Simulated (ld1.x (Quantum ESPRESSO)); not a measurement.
**Pseudopotential generation for Ru: PAW, PW91, scalar-relativistic.**

```json
{
  "Element": "Ru",
  "Generator": "ld1.x (Quantum ESPRESSO) 7.5",
  "Type": "PAW",
  "Functional": "PW91",
  "Relativity": "scalar-relativistic",
  "Frozen core": "[Kr]",
  "Valence charge": "8",
  "Reference configuration": "4d7 5s1 5p0",
  "Partial waves": "5s (bound): rcut 1.85, rcutus 2.30 bohr; 5s channel at 1.6 Ry: rcut 1.85, rcutus 2.30 bohr; 5p (bound, empty): rcut 2.85, rcutus 3.55 bohr; 5p channel at 0.3 Ry: rcut 2.85, rcutus 3.55 bohr; 4d (bound): rcut 2.25, rcutus 2.40 bohr; 4d channel at 3.45 Ry: rcut 2.25, rcutus 2.40 bohr",
  "Local potential": "all-electron potential smoothed inside 1.75 bohr (lloc = -1)",
  "Core correction": "Bessel-smoothed model core inside 2.40 bohr",
  "Augmentation charge": "BESSEL, radius 1.60 bohr"
}
```

**Question.** Does this generation succeed?

**Answer.** No. ld1.x (Quantum ESPRESSO) 7.5 stopped with "run_pseudo: Errors in PS-KS equation": the pseudo-atom solver did not find the valence states with the expected number of nodes, which is the usual sign of a ghost state. Before that it printed "Warning: n=1, l=0 expected 0 nodes, found 1".

Timing: the calculation behind this lasted 0.79 s of wall time on one thread (processor not recorded).
